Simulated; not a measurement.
Q: These are the eigenvalues of the occupied orbitals of an atom or ion with whole-number occupations (eV). All-electron calculation, Dirac Kohn-Sham, BLYP, spin-unpolarised, spherical densities, finite nucleus; Fermi nuclear charge, rms radius of each element as measured or else 0.836 A^(1/3) + 0.57 fm. Program: a radial shooting solver on a logarithmic mesh with Libxc functionals.

orbital  eigenvalue
1s1/2     -131708.9
2s1/2     -25105.43
2p1/2     -24287.00
2p3/2     -19289.61
3s1/2     -6441.687
3p1/2     -6060.589
3p3/2     -4893.217
3d3/2     -4288.106
3d5/2     -4058.675
4s1/2     -1688.879
4p1/2     -1512.766
4p3/2     -1200.357
4d3/2     -920.1654
4d5/2     -863.8144
4f5/2     -494.6665
4f7/2     -479.3378
5s1/2     -381.4873
5p1/2     -310.0995
5p3/2     -231.5544
5d3/2     -126.7529
5d5/2     -115.0959
6s1/2      -53.7496
6p1/2      -32.9325
6p3/2      -20.9198
7s1/2       -3.8925
5f5/2       -3.7691
5f7/2       -2.3539

Which element is it, and in what charge state? The configuration may be excited. Open shells, if any, fill j = l - 1/2 first.

A: Z = 97, berkelium, charge 0: Bk in [Xe] 4f14 5d10 5f10 6s1 6p6 7s2. The list shows which subshells hold electrons but not how many an open one holds; the 1s level, -4840.2 hartree, gives Z - s = 98.4 by -(Z - s)^2/2, which with screening and relativity narrows Z to a few neighbours, and the depths of the outer levels then fix element, charge and occupations together.

Time and hardware: the run behind this took 0.24 s of wall time on one thread (processor not recorded).
